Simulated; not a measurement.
Species: the antimony ion Sb3+. Configuration: [Kr] 4d10 5s2.

Calculated with a radial shooting solver on a logarithmic mesh with Libxc functionals: Dirac Kohn-Sham, LDA (Slater exchange, Perdew-Wang correlation), spin-unpolarised, spherical densities, finite nucleus; Fermi nuclear charge, rms radius 4.6802 fm.

Energy parts (Ry):
total: -12952.01013
kinetic: 13663.29132
electron-nucleus: -31357.10162
Hartree: 5070.21344
exchange-correlation: -328.41327

Orbitals (lengths in bohr, moments of r in powers of bohr; r(max) is where P^2 peaks; r(90%) holds 90 % of the orbital's charge):
[
 {"orbital": "1s1/2", "occ.": "2", "eigenvalue (Ry)": "-2225.409", "r(90%)": "0.0511", "r(max)": "0.01836", "<r^4>": "3.135e-06", "<r^2>": "0.001096"},
 {"orbital": "2s1/2", "occ.": "2", "eigenvalue (Ry)": "-340.4735", "r(90%)": "0.190", "r(max)": "0.1039", "<r^4>": "0.0005404", "<r^2>": "0.01770"},
 {"orbital": "2p1/2", "occ.": "2", "eigenvalue (Ry)": "-318.8556", "r(90%)": "0.169", "r(max)": "0.07984", "<r^4>": "0.0003467", "<r^2>": "0.01312"},
 {"orbital": "2p3/2", "occ.": "4", "eigenvalue (Ry)": "-300.3730", "r(90%)": "0.177", "r(max)": "0.08446", "<r^4>": "0.0004102", "<r^2>": "0.01442"},
 {"orbital": "3s1/2", "occ.": "2", "eigenvalue (Ry)": "-68.47585", "r(90%)": "0.487", "r(max)": "0.3005", "<r^4>": "0.02394", "<r^2>": "0.1252"},
 {"orbital": "3p1/2", "occ.": "2", "eigenvalue (Ry)": "-59.62118", "r(90%)": "0.484", "r(max)": "0.2866", "<r^4>": "0.02305", "<r^2>": "0.1199"},
 {"orbital": "3p3/2", "occ.": "4", "eigenvalue (Ry)": "-56.21151", "r(90%)": "0.500", "r(max)": "0.2971", "<r^4>": "0.02629", "<r^2>": "0.1283"},
 {"orbital": "3d3/2", "occ.": "4", "eigenvalue (Ry)": "-40.50850", "r(90%)": "0.478", "r(max)": "0.2423", "<r^4>": "0.02205", "<r^2>": "0.1094"},
 {"orbital": "3d5/2", "occ.": "6", "eigenvalue (Ry)": "-39.79904", "r(90%)": "0.483", "r(max)": "0.2453", "<r^4>": "0.02298", "<r^2>": "0.1118"},
 {"orbital": "4s1/2", "occ.": "2", "eigenvalue (Ry)": "-13.08212", "r(90%)": "1.14", "r(max)": "0.7224", "<r^4>": "0.7428", "<r^2>": "0.7070"},
 {"orbital": "4p1/2", "occ.": "2", "eigenvalue (Ry)": "-10.08037", "r(90%)": "1.22", "r(max)": "0.7450", "<r^4>": "0.9611", "<r^2>": "0.7897"},
 {"orbital": "4p3/2", "occ.": "4", "eigenvalue (Ry)": "-9.44153", "r(90%)": "1.27", "r(max)": "0.7698", "<r^4>": "1.106", "<r^2>": "0.8466"},
 {"orbital": "4d3/2", "occ.": "4", "eigenvalue (Ry)": "-4.68112", "r(90%)": "1.56", "r(max)": "0.8405", "<r^4>": "2.566", "<r^2>": "1.210"},
 {"orbital": "4d5/2", "occ.": "6", "eigenvalue (Ry)": "-4.58788", "r(90%)": "1.58", "r(max)": "0.8498", "<r^4>": "2.698", "<r^2>": "1.240"},
 {"orbital": "5s1/2", "occ.": "2", "eigenvalue (Ry)": "-2.89467", "r(90%)": "2.89", "r(max)": "1.808", "<r^4>": "30.06", "<r^2>": "4.539"},
 {"orbital": "5p1/2", "occ.": "0", "eigenvalue (Ry)": "-2.20389", "r(90%)": "3.32", "r(max)": "2.038", "<r^4>": "51.56", "<r^2>": "5.903"},
 {"orbital": "5p3/2", "occ.": "0", "eigenvalue (Ry)": "-2.12592", "r(90%)": "3.41", "r(max)": "2.106", "<r^4>": "57.82", "<r^2>": "6.262"},
 {"orbital": "6s1/2", "occ.": "0", "eigenvalue (Ry)": "-1.13663", "r(90%)": "5.96", "r(max)": "4.054", "<r^4>": "554.4", "<r^2>": "19.98"}
]

The highest occupied level is 5s1/2 at -39.384 eV. The density falls to 0.001 e/bohr^3 at r = 3.43 bohr. The electron density at the nucleus is 2.081e+05 e/bohr^3. For comparison, the ionisation energy in NIST's Atomic Spectra Database is 43.80 eV (measured). In exact Kohn-Sham theory the highest level is minus the ionisation energy, but local and semilocal functionals leave it too shallow, through self-interaction and a potential that decays too fast; potentials with the right tail come closer.

Timing: the run behind this took 0.16 s of wall time on one thread (processor not recorded).
